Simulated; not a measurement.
Two structures of CH4AlClF2, singlet, reached by relaxing down either side of one saddle point (PBE0-D4/def2-TZVP). Energies are electronic, without zero-point energy. Basis: def2-TZVPP and def2-QZVPP; cores frozen in the correlated methods. Extrapolation: Hartree–Fock as exp(−7.88 √X), correlation as X^−2.97. First:

```
atom    x (Å)    y (Å)    z (Å)
 Al1  -0.9498  -0.7065  -0.6720
 Cl2  -0.2879  -2.6535  -0.3660
  F3  -0.7223  -0.0277  -2.1492
  F4  -2.1094  -0.0847   0.3048
  H5   0.5919  -0.3354   0.9052
  C6   0.7946   0.6927   0.5744
  H7   0.2516   1.3841   1.2130
  H8   1.8719   0.8221   0.6670
  H9   0.5593   0.9089  -0.4771
```

Second:

```xyz
9
angstrom
Al -0.6338 -0.0556 -0.4154
Cl 0.0099 -2.2499 0.8095
F -0.2132 -0.8662 -1.8097
F -2.2465 -0.0767 -0.0604
H 0.2065 -2.6645 -0.3951
C 0.5418 1.2694 0.3518
H 0.3531 1.3977 1.4208
H 1.5928 1.0018 0.2196
H 0.3891 2.2441 -0.1211
```

Which bonds change from the first to the second?

AlClF₂ ([F][Al]([F])[Cl]) + CH₄ → CH₃AlF₂ ([CH3][Al]([F])[F]) + HCl (still joined by a long Al–Cl bond); bonds formed: Al1–C6, Cl2–H5; bonds broken: H5–C6; bonds weakened to dative contacts: Al1–Cl2.

Give the saddle point's structure and its height above each. (To be estimated.)

Computed: 1.953 eV above the first and 0.563 eV above the second (CCSD(T) at an estimated basis limit (MP2 extrapolated from triple and quadruple zeta, plus CCSD(T) − MP2 in triple zeta)).
Al1  (-0.892, -0.226, -0.530)
Cl2  (0.142, -2.262, 0.118)
F3  (-0.876, -0.188, -2.174)
F4  (-2.337, -0.140, 0.250)
H5  (0.660, -0.957, 0.389)
C6  (0.625, 0.728, 0.373)
H7  (0.164, 1.279, 1.197)
H8  (1.568, 0.336, 0.779)
H9  (0.946, 1.430, -0.405)
(Å)

The T1 diagnostic stays at or below 0.012.

Labels in which every atom is bracketed show which atoms are joined, not bond orders.

For scale, one of the runs: CCSD(T)/def2-TZVPP, 233 basis functions, launched by `dft run in.yaml --threads 4 --pin off --events-out ev --progress --plain --max-ram 9574MiB`. Hardware: 4 CPU threads of an Arm Neoverse V2, shared host. Wall time 98 s; peak host memory 4.1 GiB.
